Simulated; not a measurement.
C24H48O18Sn6 (started as a model of: [RSn(O)(O2CR')]6, R = Et, R' = Me), 96 atoms. Hardware: 11 threads of AMD EPYC 7R13 on a shared host and a whole NVIDIA H100 80GB HBM3.

In the def2 sets Sn takes a core potential; there is no spin–orbit coupling. Correlated methods freeze 66 core orbitals; core or outer-core shells of Sn are correlated, in sets that lack core-valence functions. Single mean-field runs in def2-SVP, def2-TZVP are fitted with def2-universal-jkfit.

(1) How many basis functions does each of these runs have, and roughly what does it cost? PBE0-D4/def2-SVP, charge 0 triplet at the geometry of the charge 0 singlet, energy; PBE0-D4/def2-SVP, charge 0 singlet, energy, from earlier orbitals; PBE0-D4/def2-SVP, charge -1 doublet at the geometry of the charge 0 singlet, energy; PBE-D4/def2-SVP, charge 0 singlet, energy and forces, from earlier orbitals; PBE0-D4/def2-TZVP, charge 0 singlet, energy, from earlier orbitals; PBE0-D4/def2-SVP, charge 1 doublet at the geometry of the charge 0 singlet, energy; PBE-D4/def2-SVP, charge -1 doublet at the geometry of the charge 0 singlet, energy, from earlier orbitals; PBE-D4/def2-SVP, charge 0 triplet at the geometry of the charge 0 singlet, energy, from earlier orbitals; B97M-V/def2-SVP, charge 0 singlet, energy, from earlier orbitals; PBE-D4/def2-SVP, charge 0 singlet, relaxation, 11 steps; RPA@PBE/def2-SVP, charge 0 singlet, energy, from earlier orbitals; MP2/def2-SVP, charge 0 singlet, energy, from earlier orbitals.

## Answers

(1) Other jobs shared the machine, so times can vary by a factor of up to 3.

```json
{"run": "PBE-D4/def2-SVP, charge 0 singlet, energy and forces, from earlier orbitals", "functions": "984", "fitting or Cholesky vectors": "5358", "wall time": "6 s", "peak host memory (GiB)": "1.6"}
{"run": "PBE-D4/def2-SVP, charge -1 doublet at the geometry of the charge 0 singlet, energy, from earlier orbitals", "functions": "984", "fitting or Cholesky vectors": "5358", "wall time": "7 s", "peak host memory (GiB)": "1.7"}
{"run": "PBE0-D4/def2-SVP, charge 0 singlet, energy, from earlier orbitals", "functions": "984", "fitting or Cholesky vectors": "5358", "wall time": "7 s", "peak host memory (GiB)": "1.4"}
{"run": "B97M-V/def2-SVP, charge 0 singlet, energy, from earlier orbitals", "functions": "984", "fitting or Cholesky vectors": "5358", "wall time": "8 s", "peak host memory (GiB)": "2"}
{"run": "PBE-D4/def2-SVP, charge 0 triplet at the geometry of the charge 0 singlet, energy, from earlier orbitals", "functions": "984", "fitting or Cholesky vectors": "5358", "wall time": "12 s", "peak host memory (GiB)": "1.9"}
{"run": "PBE0-D4/def2-SVP, charge -1 doublet at the geometry of the charge 0 singlet, energy", "functions": "984", "fitting or Cholesky vectors": "5358", "wall time": "12 s", "peak host memory (GiB)": "1.8"}
{"run": "MP2/def2-SVP, charge 0 singlet, energy, from earlier orbitals", "functions": "984", "fitting or Cholesky vectors": "10382", "wall time": "14 s", "peak host memory (GiB)": "2.6"}
{"run": "PBE0-D4/def2-TZVP, charge 0 singlet, energy, from earlier orbitals", "functions": "1890", "fitting or Cholesky vectors": "5358", "wall time": "17 s", "peak host memory (GiB)": "1.9"}
{"run": "RPA@PBE/def2-SVP, charge 0 singlet, energy, from earlier orbitals", "functions": "984", "fitting or Cholesky vectors": "10382", "wall time": "19 s", "peak host memory (GiB)": "11"}
{"run": "PBE0-D4/def2-SVP, charge 1 doublet at the geometry of the charge 0 singlet, energy", "functions": "984", "fitting or Cholesky vectors": "5358", "wall time": "27 s", "peak host memory (GiB)": "2"}
{"run": "PBE-D4/def2-SVP, charge 0 singlet, relaxation, 11 steps", "functions": "984", "fitting or Cholesky vectors": "5358", "wall time": "45 s", "peak host memory (GiB)": "1.6"}
{"run": "PBE0-D4/def2-SVP, charge 0 triplet at the geometry of the charge 0 singlet, energy", "functions": "984", "fitting or Cholesky vectors": "5358", "wall time": "48 s", "peak host memory (GiB)": "2"}
```
